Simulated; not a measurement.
The program was given this input:
Input:
```yaml
crystal:
  periodic: [false, false, false]
  atoms:
    - {symbol: Te, position_ang: [-0.00000000, -0.00000000, -1.30099916]}
    - {symbol: Te, position_ang: [0.00000000, 0.00000000, 3.38259782]}
basis:
  gaussian:
    orbitals: def2-SVP
correlation: {method: sc_nevpt2, electrons: all, active_space: {window: {electrons: 4, orbitals: 4}}}
magnetization: {spin_polarized: false, initial_magnetization: 2}
```

Give the total energy at the level SC-NEVPT2/def2-SVP, CASSCF(4,4).

-534.1796 Eh

Predict the number of basis functions from SC-NEVPT2/def2-SVP, CASSCF(4,4).

52

Roughly what does it cost on one core?

around 50 core-seconds (rough).
